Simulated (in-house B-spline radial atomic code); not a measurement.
Successive ionisation energies of nobelium; each step leads to the configuration of the next row (after the last: [Ar] 3d8). NIST's values go from ground level to ground level; the uncertainty of those that are theory runs from under 0.1 % in few-electron ions to several per cent in heavy many-electron ones. Computed with an all-electron radial atomic-structure program (B-spline basis): non-relativistic Hartree-Fock, average of the configuration, point nuclei.

This level leaves out relativity, spin-orbit splitting included, which matters for heavy ions.

```tsv
ion	configuration	ionisation energy (eV)	tabulated value (eV)	computed minus tabulated (eV)	highest orbital	largest mean radius (bohr)
No68+	[Ar] 3d10 4s2 4p4	4891.4	5030	-139	4p	0.2842
No69+	[Ar] 3d10 4s2 4p3	4974.4	5110	-136	4p	0.2834
No70+	[Ar] 3d10 4s2 4p2	5057.9	5750	-692	4p	0.28261
No71+	[Ar] 3d10 4s2 4p1	5141.7	5850	-708	4p	0.28182
No72+	[Ar] 3d10 4s2	5345.3	6110	-765	4s	0.28103
No73+	[Ar] 3d10 4s1	5431.7	6210	-778	4s	0.28007
No74+	[Ar] 3d10	9710.2	9680	30	3d	0.14816
No75+	[Ar] 3d9	9901.9	9860	42	3d	0.14763
```

(1) Where is the largest jump?

## Answers

(1) From No73+ to No74+, by a factor of 1.79 (5431.7 to 9710.2 eV); the highest orbital goes from 4s to 3d.

Run times: 9 timed runs behind this needed 0.03 to 0.1 s of wall time each (median 0.05 s), on one thread (processor not recorded).
